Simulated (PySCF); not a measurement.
# C₆ coefficients of unlike pairs at PBE0

Calculated with PySCF 2.14 from the dipole response of each species, C₆(A,B) = (3/π) ∫ α_A(iu) α_B(iu) du, in atomic units, from isotropic polarisabilities. For ions this is the dispersion term alone; charge-induced terms of lower order in 1/R come first.

| species | configuration | basis | relativity | α (bohr³) | C₆ (like pair) |
| --- | --- | --- | --- | --- | --- |
| S | [Ne] 3s2 3p4 (3P) | aug-cc-pwCVQZ (10s9p7d5f3g) | none | 20.10 | 137.8 |
| Ni²⁺ | [Ar] 3d8 (3F) | aug-cc-pwCVTZ-DK (10s9p7d4f3g) | spin-free X2C | 3.155 | 8.858 |
| O | [He] 2s2 2p4 (3P) | x2c-QZVPPall with one added diffuse shell each of s, p, d, f type (8s5p4d3f1g) | spin-free X2C | 5.369 | 16.17 |
| At | [Xe] 4f14 5d10 6s2 6p5 (2P) | aug-cc-pwCVTZ-DK3 (11s10p8d5f1g) | spin-free X2C | 39.68 | 492.1 |

Estimate C₆ for Ni²⁺ with S.

The integral gives 30.87. The combination rule 2 C_A C_B / (C_A α_B/α_A + C_B α_A/α_B) gives 31.27 and the geometric mean 34.93.

No spin-orbit coupling is included.

The other pairs:

```tsv
pair	C₆
At, O	86.38
At, S	259.9
At, Ni²⁺	58.79
O, S	45.74
O, Ni²⁺	11.56
```
